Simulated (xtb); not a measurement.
xtb input (GFN2-xTB):

```bash
xtb mol.xyz --gfn 2 --sp --chrg 1 --uhf 1
```
mol.xyz:
```
4

B      0.04080847    -0.05580682     0.09112762
H     -1.00450769     0.19862766    -0.59340311
H      0.45813034    -0.62650713     1.02303099
H      0.34233501     0.70691356    -0.88526598
```

End of the output:

```
         :::::::::::::::::::::::::::::::::::::::::::::::::::::
         ::                     SUMMARY                     ::
         :::::::::::::::::::::::::::::::::::::::::::::::::::::
         :: total energy              -2.139615949127 Eh    ::
         :: gradient norm              0.047361521089 Eh/a0 ::
         :: HOMO-LUMO gap              2.104960642894 eV    ::
         ::.................................................::
         :: SCC energy                -2.161945690107 Eh    ::
         :: -> isotropic ES            0.151573688808 Eh    ::
         :: -> anisotropic ES         -0.015574556873 Eh    ::
         :: -> anisotropic XC          0.001263759350 Eh    ::
         :: -> dispersion             -0.000196862023 Eh    ::
         :: repulsion energy           0.022329740979 Eh    ::
         :: add. restraining           0.000000000000 Eh    ::
         :: total charge               1.000000000000 e     ::
         :::::::::::::::::::::::::::::::::::::::::::::::::::::

           -------------------------------------------------
          |                Property Printout                |
           -------------------------------------------------

    * Orbital Energies and Occupations

         #    Occupation            Energy/Eh            Energy/eV
      -------------------------------------------------------------
         1        2.0000           -0.8250964             -22.4520
         2        2.0000           -0.7734910             -21.0478
         3        1.0000           -0.7111083             -19.3502 (HOMO)
         4                         -0.6337524             -17.2453 (LUMO)
         5                         -0.2860807              -7.7847
         6                         -0.1297567              -3.5309
         7                          0.1902007               5.1756
      -------------------------------------------------------------
                  HL-Gap            0.0773559 Eh            2.1050 eV
             Fermi-level           -0.7073650 Eh          -19.2484 eV

     #   Z          covCN         q      C6AA      α(0)
     1   5 B        2.669     0.302    17.126     6.961
     2   1 H        0.865     0.268     0.817     1.416
     3   1 H        0.939     0.163     1.308     1.788
     4   1 H        0.865     0.268     0.817     1.416

 Mol. C6AA /au·bohr⁶  :         50.233885
 Mol. C8AA /au·bohr⁸  :       1323.119878
 Mol. α(0) /au        :         11.581526

Wiberg/Mayer (AO) data.
largest (>0.10) Wiberg bond orders for each atom

 ---------------------------------------------------------------------------
     #   Z sym  total        # sym  WBO       # sym  WBO       # sym  WBO
 ---------------------------------------------------------------------------
     1   5 B    2.415 --     3 H    0.972     4 H    0.721     2 H    0.721
Note: The following floating-point exceptions are signalling: IEEE_DENORMAL
normal termination of xtb
     2   1 H    0.897 --     1 B    0.721     4 H    0.175
     3   1 H    0.974 --     1 B    0.972
     4   1 H    0.897 --     1 B    0.721     2 H    0.175
 ---------------------------------------------------------------------------

Topologies differ in total number of bonds
Writing topology from bond orders to xtbtopo.mol

molecular dipole:
                 x           y           z       tot (Debye)
 q only:       -0.171       0.234      -0.382
   full:       -0.252       0.344      -0.562       1.792
molecular quadrupole (traceless):
                xx          xy          yy          xz          yz          zz
 q only:       -0.024      -0.193      -0.705       0.834      -1.633       0.729
  q+dip:       -0.097      -0.374      -1.221       1.492      -2.875       1.318
   full:       -0.257      -0.272      -0.338       0.608      -0.987       0.596

           -------------------------------------------------
          | TOTAL ENERGY               -2.139615949127 Eh   |
          | GRADIENT NORM               0.047361521089 Eh/α |
          | HOMO-LUMO GAP               2.104960642894 eV   |
           -------------------------------------------------

------------------------------------------------------------------------
------------------------------------------------------------------------
 total:
 SCF:
```
